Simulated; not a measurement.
Species: the xenon ion Xe3+. Configuration: [Kr] 4d9.75 5s2 5p3 6p0.25 (fractional occupations, a model configuration).

Method: scalar-relativistic Kohn-Sham, PBEsol, spin-polarised, spherical densities, point nucleus; open shells are filled with parallel spins first (spin-orbit coupling, left out, can overturn this in heavy ions); computed with a radial shooting solver on a logarithmic mesh with Libxc functionals.

Energy parts (hartree):
total: -7441.18022
kinetic: 7825.12070
electron-nucleus: -17945.24864
Hartree: 2861.26358
exchange-correlation: -182.31586

Orbitals (lengths in bohr, moments of r in powers of bohr):
orbital  occ.  eigenvalue (hartree)      <r^2>
1s up       1             -1264.001  0.0009643
1s down     1             -1263.995  0.0009643
2s up       1             -197.9188    0.01550
2s down     1             -197.9125    0.01550
2p up       3             -177.7622    0.01229
2p down     3             -177.7547    0.01229
3s up       1             -41.58537     0.1074
3s down     1             -41.57843     0.1074
3p up       3             -35.07663     0.1075
3p down     3             -35.06884     0.1075
3d up       5             -25.42010    0.09330
3d down     5             -25.41163    0.09328
4s up       1              -8.62392     0.5782
4s down     1              -8.60269     0.5777
4p up       3              -6.55723     0.6630
4p down     3              -6.53529     0.6612
4d up       5              -3.54209     0.8832
4d down  4.75              -3.51425     0.8723
5s up       1              -1.95871      3.340
5s down     1              -1.85151      3.318
5p up       3              -1.45949      4.354
5p down     0              -1.34747      4.418
6p up    0.25              -0.56786      20.76

The highest occupied level is 6p up at -15.452 eV. The configuration is held as typed, so some empty levels lie below it. Spin moment in Bohr magnetons: 3.5.

Cost: the run behind this took 0.31 s of wall time on one thread (processor not recorded).
